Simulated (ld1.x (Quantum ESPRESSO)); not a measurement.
# Tc (Z = 43) ultrasoft: all-electron and pseudo phase curves

technetium, ultrasoft, made with ld1.x (Quantum ESPRESSO) 7.5 (LDA (PZ), scalar-relativistic). Core [Ar] 3d10 4s2, reference 4p6 4d5 5s2 5p0. Waves: 5s (bound): rcut 2.40, rcutus 2.60 bohr; 5s channel at 1.15 Ry: rcut 2.40, rcutus 2.60 bohr; 4p (bound): rcut 1.55, rcutus 1.80 bohr; 5p (bound, empty): rcut 1.55, rcutus 1.80 bohr; 4d (bound): rcut 1.65, rcutus 2.15 bohr; 4d channel at 0.25 Ry: rcut 1.65, rcutus 2.15 bohr. Local part: all-electron potential smoothed inside 1.65 bohr (lloc = -2). Core correction: Bessel-smoothed model core inside 0.90 bohr. Augmentation charge: built from norm-conserving waves at rcut, not smoothed further.

The phase is arctan(r·u′/u) with u = r·R(r), unwrapped; energies in Ry, scanned from -5 to 5 Ry. A pole is an energy at which the radial function vanishes at the test radius. The pseudo phase is shifted by a multiple of π to meet the all-electron one at the reference energy, and phase errors are pseudo minus all-electron; the curves can meet again beyond the range given. Levels narrower than the energy grid can be missing from the lists of poles.

```csv
channel,radius (bohr),reference energy (Ry),"poles, all-electron","poles, pseudo",unbroken range about the reference energy with phases within 0.05 rad,phase error 1 Ry above the reference energy (rad)
s,2.84,-0.39,1.54,1.55,below 0.7,-0.003
p,2.84,-0.11,"-3.30, 2.62","-3.30, -1.20, 4.15",not even at the reference energy,+0.710
d,2.84,-0.50,"-0.23, 4.66","-0.23, 4.69",the whole range,-0.000
```

A Bessel basis up to 400 Ry misses an occupied level by 0.63 Ry, so cutoffs and ghosts were not judged.

Phases in the d channel:

| E (Ry) | all-electron | pseudo |
| --- | --- | --- |
| -5.00 | 1.412 | 1.412 |
| -4.74 | 1.407 | 1.407 |
| -4.48 | 1.403 | 1.403 |
| -4.22 | 1.397 | 1.397 |
| -3.96 | 1.391 | 1.391 |
| -3.70 | 1.385 | 1.385 |
| -3.44 | 1.377 | 1.377 |
| -3.18 | 1.369 | 1.369 |
| -2.92 | 1.359 | 1.359 |
| -2.66 | 1.348 | 1.348 |
| -2.40 | 1.334 | 1.334 |
| -2.14 | 1.317 | 1.317 |
| -1.88 | 1.294 | 1.294 |
| -1.62 | 1.263 | 1.263 |
| -1.36 | 1.215 | 1.215 |
| -1.10 | 1.126 | 1.126 |
| -0.84 | 0.870 | 0.870 |
| -0.58 | -0.614 | -0.614 |
| -0.32 | -1.486 | -1.486 |
| -0.06 | -1.665 | -1.665 |
| 0.20 | -1.755 | -1.755 |
| 0.46 | -1.826 | -1.826 |
| 0.72 | -1.899 | -1.899 |
| 0.98 | -1.993 | -1.993 |
| 1.24 | -2.131 | -2.131 |
| 1.50 | -2.370 | -2.370 |
| 1.76 | -2.825 | -2.825 |
| 2.02 | -3.494 | -3.493 |
| 2.28 | -3.995 | -3.994 |
| 2.54 | -4.258 | -4.256 |
| 2.80 | -4.402 | -4.401 |
| 3.06 | -4.492 | -4.491 |
| 3.32 | -4.554 | -4.553 |
| 3.58 | -4.599 | -4.598 |
| 3.84 | -4.634 | -4.633 |
| 4.10 | -4.663 | -4.661 |
| 4.36 | -4.687 | -4.685 |
| 4.62 | -4.709 | -4.707 |
| 4.88 | -4.729 | -4.727 |

The run behind this took 2.3 s (wall time) on one thread (processor not recorded).
